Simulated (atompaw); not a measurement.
**Building the PAW (atompaw) potential for Ho (PBE, scalar-relativistic).**

holmium (Ho), PAW, made with atompaw 4.2.0.5 (PBE, scalar-relativistic). Core [Kr] 4d10, reference 4f11 5s2 5p6 5d0 6s0 6p0 (charge +2). Waves: 5s (bound): rc 1.80 bohr; 6s (bound, empty): rc 3.00 bohr; 5p (bound): rc 2.15 bohr; 6p (bound, empty): rc 2.35 bohr; 5d (bound, empty): rc 3.00 bohr; 5d channel at 1.9 Ry: rc 3.00 bohr; 4f (bound): rc 1.40 bohr; 4f channel at -0.55 Ry: rc 1.40 bohr. Local part: bessel scheme, radius 2.60 bohr. Core correction: smooth core density matched at 2.10 bohr. Augmentation charge: sinc compensation charge, radius 2.40 bohr; PAW radius 3.00 bohr; waves and projectors: custom rrkj gramschmidtortho.

Question: Estimate the cutoffs (Ry, on a coarse ladder) from which the occupation-weighted sum of valence levels, in a spherical-Bessel basis at the reference potential, stays within 10 and 1 mRy of its value at 400 Ry.

Answer: 100 Ry and 160 Ry.

Question: Does the potential have ghost states?

Answer: No extra level below or beside the all-electron valence levels (s, p, d, f tested).

Question: Is the overlap operator S = 1 + Σ q|β⟩⟨β| positive definite (Bessel basis up to 400 Ry)?

Answer: Yes: its lowest eigenvalue is 0.12 (p channel).

Question: Which valence shell sets the plane-wave cutoff?

Answer: 4f: its level needs 90 Ry to come within 1 mRy, against 18 Ry for 5s.

Run time: the atompaw run behind this took 28 s (wall time) on one thread (processor not recorded).
